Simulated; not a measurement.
Reactions of C3H6ClIn, SMILES `C=[CH][In]([CH3])[Cl]`.

Program: an electronic-structure code. Geometries: PBE0-D4/def2-TZVP. ΔE: electronic, gas phase. CCSD(T)/CBS adds triple-zeta CCSD(T) − MP2 to the extrapolated MP2 energy (def2 sets, frozen cores). This one scheme is used for every species. DFT in def2-TZVPP. Triplets are unrestricted, without spin–orbit coupling. def2 core potentials past Kr. For In outer-core shells are correlated without core-valence functions, which leaves a few kJ/mol of doubt a bond. Each species was taken in one conformer, which may not be the lowest.

| reaction | PBE-D4 (kJ/mol) | MP2/CBS(def2) (kJ/mol) | HF/CBS(def2) (kJ/mol) | ωB97X-V (kJ/mol) | CCSD(T)/CBS(def2) (kJ/mol) |
| --- | --- | --- | --- | --- | --- |
| `C=[CH][In]([CH3])[Cl]` + H₂S → `[CH3][In]([SH])[Cl]` + `C=C` | -105 | -104 | -117 | -104 | -103 |
| `C=[CH][In]([CH3])[Cl]` + HCl → `C=[CH][In]([Cl])[Cl]` + CH₄ | -132 | -132 | -161 | -137 | -132 |
| `C=[CH][In]([CH3])[Cl]` + H₂O → `[CH3][In]([OH])[Cl]` + `C=C` | -37 | -31 | -48 | -40 | -35 |
| `C=[CH][In]([CH3])[Cl]` + H₂ → `C=[CH][InH][CH3]` + HCl | 126 | 142 | 120 | 124 | 131 |
| `C=[CH][In]([CH3])[Cl]` + `CSC(O)=S` → `COC(=S)SC` + `C=[CH][InH][Cl]` | 71 | 85 | 65 | 67 | 78 |
| `C=[CH][In]([CH3])[Cl]` → `C=[CH][InH][Cl]` + `[CH2]` (triplet) | 470 | 488 | 310 | 472 | 469 |
| `C=[CH][In]([CH3])[Cl]` + `N=C=O` → `[CH3][In]([Cl])[N]=C=O` + `C=C` | -68 | -79 | -104 | -79 | -80 |
| `C=[CH][In]([CH3])[Cl]` + `CCO` → `CC[O][In]([CH3])[Cl]` + `C=C` | -44 | -45 | -46 | -45 | -47 |
| `C=[CH][In]([CH3])[Cl]` + `O=CO` → `C=COC=O` + `[CH3][InH][Cl]` | 59 | 82 | 56 | 59 | 73 |
| `C=[CH][In]([CH3])[Cl]` + `CC(O)F` → `C=COC(C)F` + `[CH3][InH][Cl]` | 36 | 60 | 37 | 36 | 52 |

Largest T1 diagnostic: 0.018, for `N=C=O`.

Wall times of runs on species here (2 to 14 atoms): PBE-D4/def2-TZVPP single point (24 runs), 0.1 to 11 s each on 2 to 4 threads, plus one NVIDIA H100 GPU for 2 of the runs; PBE0-D4/def2-TZVP vibrational analysis (19 runs), 0.15 s to 3.9 min each on 2 to 4 threads. They ran on various AMD EPYC, Arm Neoverse and Intel Xeon processors (where recorded). Some hosts and some GPUs were shared, and the program was a development build.
